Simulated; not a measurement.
Species: No LV. Configuration: [Kr] 4d10 4f2 (the NIST ground configuration).

All-electron calculation, Dirac Kohn-Sham, BLYP, spin-unpolarised, spherical densities, finite nucleus; open shells fill j = l - 1/2 first; Fermi nuclear charge, rms radius 5.9 fm (estimated from 0.836 A^(1/3) + 0.57 fm). Program: a radial shooting solver on a logarithmic mesh with Libxc functionals.

Energy parts (eV):
| part | energy |
|---|---|
| total | -944007.95 |
| kinetic | 1248853.32 |
| electron-nucleus | -2378839.59 |
| Hartree | 198762.16 |
| exchange-correlation | -12783.85 |

Orbitals (lengths in bohr, moments of r in powers of bohr; <r^-3> diverges for s and p1/2; r(90%) holds 90 % of the orbital's charge):
orbital  occ.  eigenvalue (eV)  <r^-3>  r(90%)      <r^2>
1s1/2       2        -152213.9       -  0.0218  0.0001929
2s1/2       2        -31805.63       -  0.0764   0.002788
2p1/2       2        -30921.95       -  0.0654   0.001865
2p3/2       4        -24432.72   51790  0.0810   0.003018
3s1/2       2        -10254.86       -   0.185    0.01794
3p1/2       2        -9845.110       -   0.177    0.01588
3p3/2       4        -8287.082   13730   0.204    0.02163
3d3/2       4        -7652.711    2459   0.181    0.01599
3d5/2       6        -7357.160    1772   0.189    0.01747
4s1/2       2        -4479.488       -   0.366    0.07457
4p1/2       2        -4290.507       -   0.363    0.07235
4p3/2       4        -3798.882    4512   0.406    0.09146
4d3/2       4        -3508.949   806.5   0.398    0.08491
4d5/2       6        -3416.272   568.4   0.409    0.09002
4f5/2       2        -3067.025   158.7   0.377    0.07261
4f7/2       0        -3037.871   147.2   0.381    0.07463

The highest occupied level is 4f5/2 at -3067.0 eV. For comparison, the ionisation energy in NIST's Atomic Spectra Database is 3050 eV (theoretical). In exact Kohn-Sham theory the highest level is minus the ionisation energy, but local and semilocal functionals leave it too shallow, through self-interaction and a potential that decays too fast; potentials with the right tail come closer. The electron density at the nucleus is 1.447e+07 e/bohr^3.

Beside tabulated values, note that spin-unpolarised runs miss the spin-polarisation part of the exchange energy of open shells.

The run behind this took 0.12 s of wall time on one thread (processor not recorded).
